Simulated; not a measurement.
Relative stability

Two relaxed structures of CH5BOSi, singlet (PBE0-D4/def2-TZVP; forces vanish, vibrations not checked).

A:

```xyz
9
angstrom
B 2.1702 -0.4767 -0.6735
C 0.9737 -0.5834 -0.0828
O -1.2638 0.9267 -0.3466
Si -0.5848 -0.6174 0.6127
H -0.3943 1.0611 -0.7968
H -1.4561 1.7052 0.1946
H 3.2173 -0.3727 -1.1999
H -1.6338 -1.5972 0.2404
H -0.8771 -0.1218 1.9870
```

B:

```
9
angstrom
B -0.1079 1.2563 -0.3102
C 0.3863 -0.1596 -0.1759
O 1.5502 -0.6227 -0.7113
Si -0.7175 -1.1373 0.7520
H 0.5395 2.0648 -0.9244
H -1.1435 1.5794 0.1926
H 1.9720 0.1103 -1.1726
H -0.5360 -2.5732 1.0728
H -1.9432 -0.5178 1.2771
```

Basis: def2-TZVPP; cores frozen in the correlated methods. B3LYP uses VWN-RPA correlation.

Problem. Which structure is lower at CCSD(T), and by how much? (An estimate is asked for; the value comes from the calculation.)

Solution. By the calculation: B, by 4.57 kcal/mol (electronic energy, against the other). By their contacts, A is CH₅BOSi ([BH][C][SiH2][OH2]) and B is CH₅BOSi ([BH2][C]([OH])[SiH2]).

All methods give the same order:

```
   method  E(B) − E(A) (kcal/mol)
   PBE-D4                   -9.15
r2SCAN-D4                   -6.64
  PBE0-D4                   -8.43
 B3LYP-D4                   -7.37
  wB97M-V                   -4.44
       HF                   -5.91
      MP2                   -0.55
     CCSD                   -5.06
  CCSD(T)                   -4.57
```

T1 diagnostic: at most 0.015. The restricted Hartree–Fock reference is unstable towards an unrestricted one at one or more of these structures.

Labels in which every atom is bracketed show which atoms are joined, not bond orders.

For scale, one of the runs: CCSD(T)/def2-TZVPP, 205 basis functions, launched by `dft run in.yaml --threads 2 --pin off --events-out ev --progress --plain --max-ram 4352MiB`. Time: 54 s of wall clock on 2 CPU threads of an AMD EPYC 7R43; the host was shared. Peak host memory: 2.6 GiB.
